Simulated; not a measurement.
The gradient vanishes at this geometry of RuH2.

```xyz
3

Ru    -0.0158     0.0046    -0.6809
H      1.1969    -0.0250     0.3127
H     -1.1810     0.0204     0.3682
```
Charge 0, spin multiplicity 3.

Question: Is this stationary point a minimum or a saddle point for r2SCAN/def2-TZVP with def2 ECPs, unrestricted? Give the evidence from the Hessian.

Answer: Minimum. Vibrational wavenumbers (cm⁻¹): 723, 2078, 2128. No other multiplicity that converged ends lower. At this point <S²> = 2.02. Spin–orbit coupling is left out, which matters for heavy atoms.
